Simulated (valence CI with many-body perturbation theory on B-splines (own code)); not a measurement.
# Mt XXXIX: input, log and results

Computed by valence CI with perturbative core correlation (CI+MBPT): three valence electrons over a frozen Dirac-Fock core [Xe] 4f14, a basis of 6 s, 6 p, 5 d, 5 f, 1 g functions for each j, with the one-electron correlation potential Σ1 (screened to all orders), the two-electron term Σ2, the three-electron term Σ3, Breit, model QED; selected single and double excitations, second order for the rest, scaled by the run's own slope (own B-spline code, finite nucleus).

Command, and the settings that its task file holds:

```sh
python run_cv.py task.json out
```

```
atom Mt  Z=109  mass_number=277  rms_radius_fm=6.0196
core [Xe] 4f14
valence 5d3
avg = 1
basis = S
breit = 1
cap = 10000
capref = 1200
cscale = 0.9
de = 0.0
dress = 0
eps = 2e-08
extrap = 1
h = 0.27
hh = 1
l2 = 3
lcore = 6
maxit = 60
n2 = 5
natural = 1
nlev = 21
nno = [3, 3, 3, 3, 1]
nroot = 26
nsp = [3, 3, 2, 2, 0]
pt2 = 1
qed = 1
rpa = 1
s1 = 1
s2 = 1
s3 = 1
screen = 1
tol = 2e-05
whole = 1
```

It took 54 s on 1 thread of Arm Neoverse V1 (shared host).

Log. The first blocks belong to the next ion, which gives the ionisation energy. Fields: 2J, parity (1 odd), roots, reference size, generating configurations, candidates as configurations/state functions, variational space P, stored matrix elements, Davidson steps; e2 is the range of second-order energies in hartree. The first line gives the box (bohr), its intervals, the orbitals and the steps of their self-consistent field. Window is the range of levels sought, series limit the energy at which the first omitted orbital would enter, core excitation an estimate of the first excitation out of the core, left out the lowest levels not solved, and shifts from estimates the range by which levels moved from their first estimate, all in cm⁻¹.

```
rmax 4.8 intervals 58 orbitals 40 references ['5d3', '5d2 6s', '5d2 5f', '5d2 6p', '5d 5f 6s'] scf 3 t 1.5
2J=4 par=0 roots 2 ref 42 generators 2 cand 293/293 P 279/279 nnz 0 it 0
2J=4 par=0 roots 2 ref 42 generators 3 cand 56/56 P 322/322 nnz 0 it 0
   second order: generators 9 cand 13/13 e2 -0.00000 -0.00000
2J=0 par=0 roots 2 ref 17 generators 3 cand 108/108 P 123/123 nnz 0 it 0
2J=0 par=0 roots 2 ref 17 generators 4 cand 2/2 P 125/125 nnz 0 it 0
   second order: generators 8 cand 0/0 e2 -0.00000 -0.00000
reference levels 489, estimated 19, window 1014926 1/cm; series limit 3619806, core excitation 1268658
2J=3 par=0 roots 5 ref 58 generators 6 cand 624/1431 P 640/1606 nnz 0 it 4
2J=3 par=0 roots 5 ref 58 generators 11 cand 1057/2428 P 795/1984 nnz 0 it 4
   second order: generators 20 cand 1460/3126 e2 -0.00001 -0.00000
2J=5 par=0 roots 5 ref 68 generators 4 cand 680/1831 P 642/1860 nnz 0 it 4
2J=5 par=0 roots 5 ref 68 generators 8 cand 863/2442 P 783/2247 nnz 0 it 4
   second order: generators 18 cand 1613/4102 e2 -0.00001 -0.00000
2J=1 par=0 roots 2 ref 32 generators 2 cand 301/468 P 543/860 nnz 0 it 0
2J=1 par=0 roots 2 ref 32 generators 6 cand 727/1155 P 695/1108 nnz 0 it 0
   second order: generators 13 cand 1170/1754 e2 -0.00000 -0.00000
2J=9 par=0 roots 3 ref 50 generators 3 cand 267/566 P 506/1313 nnz 0 it 3
2J=9 par=0 roots 3 ref 50 generators 7 cand 811/2114 P 581/1489 nnz 0 it 4
   second order: generators 13 cand 1400/3854 e2 -0.00000 -0.00000
2J=7 par=0 roots 3 ref 61 generators 2 cand 342/851 P 579/1624 nnz 0 it 3
2J=7 par=0 roots 3 ref 61 generators 6 cand 877/2545 P 705/1960 nnz 0 it 5
   second order: generators 12 cand 1614/4444 e2 -0.00001 -0.00000
2J=11 par=0 roots 1 ref 31 generators 1 cand 231/438 P 340/747 nnz 0 it 0
2J=11 par=0 roots 1 ref 31 generators 2 cand 712/1641 P 399/877 nnz 0 it 0
   second order: generators 7 cand 1323/3197 e2 -0.00000 -0.00000
left out: unestimated 1880496, estimated none, shifts from estimates -15 to 1
operators 5.9
```

The Davidson iterations converged. The settings are bad on purpose, so the numbers may not be properties of the ion.

No measured spectrum was set against this ion. As an estimate, large intervals hold to a few tenths of a per cent, small ones and those within an open d or f shell to about a per cent. The list stops below the first excitations out of the core. Only levels of the ground parity were solved; by the run's estimate the other parity begins above the list, which can be wrong where configurations are misplaced.

```
Valence energy                            : -154.4667 hartree
Ionisation energy                         : 1356.9 eV
Reference configurations for the orbitals : 5d3, 5d2 6s, 5d2 5f, 5d2 6p, 5d 5f 6s
Radial orbitals                           : 40
Box radius                                : 4.832 bohr
Largest variational space                 : 2247
Lowest levels                             : (5d3/2^3) J=3/2 0.000, (5d3/2^2 5d5/2) J=5/2 [a] 39.725, (5d3/2^2 5d5/2) J=3/2 41.300, (5d3/2^2 5d5/2) J=1/2 43.047, (5d3/2^2 5d5/2) J=9/2 43.076, (5d3/2^2 5d5/2) J=7/2 43.166, (5d3/2^2 5d5/2) J=5/2 [b] 50.467, (5d3/2 5d5/2^2) J=7/2 [a] 82.200, (5d3/2 5d5/2^2) J=9/2 83.963, (5d3/2 5d5/2^2) J=3/2 [a] 85.086, (5d3/2 5d5/2^2) J=1/2 85.992, (5d3/2 5d5/2^2) J=5/2 [a] 86.083, (5d3/2 5d5/2^2) J=11/2 86.905, (5d3/2 5d5/2^2) J=7/2 [b] 89.284 eV
```

Levels are named by their leading jj configuration (3d3/2^4 stands for four electrons in 3d with j = 3/2), which in mixed levels can hold well under half, so a name can repeat and another be missing. Letters in brackets count levels of one name in rising energy.
